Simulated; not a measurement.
Steps of a relaxation of `C=[CH][SnH2][CH3]` with RKS PBE0-D4/def2-TZVP.

```sh
$ dft run in.yaml --threads 4 --pin off --events-out ev --progress --plain --max-ram 10444MiB
```

```yaml
crystal:
  periodic: [false, false, false]
  atoms:
    - {symbol: C, position_ang: [-0.833100, 1.817866, -0.480642]}
    - {symbol: C, position_ang: [-0.607845, 1.299667, 0.740525]}
    - {symbol: Sn, position_ang: [0.307414, -0.633408, 1.031222]}
    - {symbol: C, position_ang: [0.685791, -1.490005, -0.925793]}
    - {symbol: H, position_ang: [-0.563628, 1.284636, -1.409876]}
    - {symbol: H, position_ang: [-1.301896, 2.809616, -0.619000]}
    - {symbol: H, position_ang: [-0.901077, 1.885345, 1.631322]}
    - {symbol: H, position_ang: [1.789578, -0.457424, 1.915655]}
    - {symbol: H, position_ang: [-0.751011, -1.656461, 1.949314]}
    - {symbol: H, position_ang: [1.355021, -0.824711, -1.504537]}
    - {symbol: H, position_ang: [-0.268905, -1.608968, -1.473195]}
    - {symbol: H, position_ang: [1.166657, -2.481153, -0.820694]}
basis:
  gaussian: {orbitals: def2-TZVP}
hamiltonian: {xc: pbe0, dispersion: d4}
relax: {f_tol: 0.005, max_steps: 150}
```

Positions (Å) and forces (eV/Å) along the path, 7 of 7 steps:

```xyz
12
step=1 energy=-9069.0897 eV
C    -0.833    1.818   -0.481    0.067   -0.156    0.408
C    -0.608    1.300    0.741   -0.142    0.321   -0.434
Sn    0.307   -0.633    1.031   -0.029    0.063   -0.161
C     0.686   -1.490   -0.926    0.019   -0.045   -0.130
H    -0.564    1.285   -1.410   -0.138    0.267    0.522
H    -1.302    2.810   -0.619    0.252   -0.533    0.091
H    -0.901    1.885    1.631    0.141   -0.279   -0.499
H     1.790   -0.457    1.916   -0.251   -0.025   -0.147
H    -0.751   -1.656    1.949    0.174    0.179   -0.154
H     1.355   -0.825   -1.505   -0.323   -0.333    0.286
H    -0.269   -1.609   -1.473    0.470    0.052    0.267
H     1.167   -2.481   -0.821   -0.237    0.491   -0.050
12
step=2 energy=-9069.1420 eV
C    -0.822    1.789   -0.469   -0.030    0.050    0.026
C    -0.597    1.278    0.739   -0.104    0.225   -0.079
Sn    0.303   -0.622    1.006   -0.028    0.045   -0.022
C     0.677   -1.469   -0.911    0.039   -0.080   -0.210
H    -0.560    1.257   -1.385   -0.034    0.078    0.127
H    -1.284    2.769   -0.606    0.066   -0.145    0.007
H    -0.886    1.862    1.617    0.043   -0.077   -0.140
H     1.751   -0.446    1.876    0.188    0.012    0.104
H    -0.737   -1.617    1.908   -0.126   -0.138    0.109
H     1.347   -0.819   -1.484   -0.091   -0.106    0.061
H    -0.263   -1.587   -1.460    0.140    0.006    0.059
H     1.148   -2.450   -0.798   -0.063    0.130   -0.042
12
step=3 energy=-9069.1492 eV
C    -0.828    1.794   -0.473    0.023   -0.009    0.012
C    -0.597    1.284    0.732   -0.017    0.026    0.008
Sn    0.303   -0.623    1.016    0.010   -0.002   -0.029
C     0.678   -1.468   -0.911    0.009   -0.022   -0.033
H    -0.565    1.269   -1.387   -0.013   -0.005   -0.001
H    -1.291    2.770   -0.607    0.003   -0.004    0.004
H    -0.882    1.867    1.605   -0.007    0.000   -0.005
H     1.767   -0.455    1.888    0.007    0.005    0.012
H    -0.742   -1.636    1.919   -0.010    0.002    0.009
H     1.349   -0.826   -1.482    0.001    0.008    0.010
H    -0.256   -1.582   -1.461   -0.006    0.003    0.008
H     1.142   -2.449   -0.805    0.000   -0.001    0.004
12
step=4 energy=-9069.1489 eV rejected
C    -0.824    1.796   -0.471   -0.066   -0.040   -0.007
C    -0.600    1.285    0.734    0.025    0.005   -0.008
Sn    0.304   -0.623    1.013   -0.014   -0.011    0.013
C     0.681   -1.471   -0.915    0.002    0.005   -0.003
H    -0.582    1.259   -1.384    0.038    0.023    0.002
H    -1.282    2.773   -0.607    0.004    0.008   -0.001
H    -0.883    1.870    1.607    0.018    0.004    0.006
H     1.766   -0.452    1.891   -0.010    0.002   -0.007
H    -0.745   -1.631    1.920    0.007    0.000   -0.005
H     1.353   -0.826   -1.481    0.002    0.004   -0.001
H    -0.254   -1.581   -1.465   -0.005    0.001    0.001
H     1.144   -2.452   -0.809   -0.001    0.000    0.010
12
step=5 energy=-9069.1494 eV
C    -0.829    1.794   -0.471   -0.002    0.006    0.003
C    -0.597    1.286    0.733    0.001   -0.004   -0.004
Sn    0.303   -0.623    1.013    0.000   -0.001   -0.003
C     0.681   -1.471   -0.914   -0.001    0.003    0.004
H    -0.574    1.265   -1.386    0.001   -0.003    0.001
H    -1.290    2.771   -0.605    0.000   -0.001   -0.001
H    -0.878    1.870    1.606    0.000    0.001    0.002
H     1.765   -0.454    1.891    0.001    0.000    0.001
H    -0.745   -1.632    1.918   -0.001    0.000    0.001
H     1.353   -0.826   -1.481    0.001    0.000   -0.001
H    -0.255   -1.582   -1.463   -0.001    0.000   -0.001
H     1.143   -2.452   -0.806    0.001   -0.001   -0.001
12
step=6 energy=-9069.1494 eV
C    -0.831    1.793   -0.471    0.000    0.000    0.001
C    -0.595    1.286    0.733    0.001   -0.001    0.001
Sn    0.303   -0.623    1.013    0.000    0.000    0.001
C     0.681   -1.470   -0.914    0.000    0.000    0.000
H    -0.579    1.262   -1.385   -0.001    0.000    0.000
H    -1.290    2.770   -0.606    0.000    0.001    0.000
H    -0.873    1.872    1.607    0.000    0.001   -0.001
H     1.764   -0.455    1.893    0.000    0.000    0.000
H    -0.747   -1.632    1.917    0.000    0.000    0.000
H     1.354   -0.826   -1.481    0.001    0.000    0.000
H    -0.253   -1.581   -1.464    0.000    0.000    0.000
H     1.143   -2.451   -0.806    0.000    0.000    0.000
12
step=7 energy=-9069.1494 eV
C    -0.833    1.792   -0.471    0.001   -0.003   -0.001
C    -0.594    1.287    0.733    0.001    0.000    0.003
Sn    0.303   -0.624    1.013   -0.001    0.000    0.002
C     0.682   -1.469   -0.914    0.000    0.000   -0.001
H    -0.584    1.258   -1.385   -0.001    0.002   -0.001
H    -1.291    2.769   -0.607   -0.001    0.001    0.001
H    -0.868    1.875    1.607    0.000    0.001   -0.002
H     1.763   -0.456    1.894   -0.001    0.000    0.000
H    -0.749   -1.632    1.915    0.000    0.000    0.000
H     1.357   -0.825   -1.479    0.000    0.000    0.000
H    -0.252   -1.578   -1.466    0.000    0.000    0.000
H     1.143   -2.451   -0.806    0.000    0.000    0.000
```

Run time 16 s (4 threads of an INTEL XEON PLATINUM 8581C on a shared host); peak host memory 0.51 GiB.

Hardware for the timed runs behind this: 4 threads of Intel Xeon Platinum 8581C. The machines were shared, and the program was a development build.
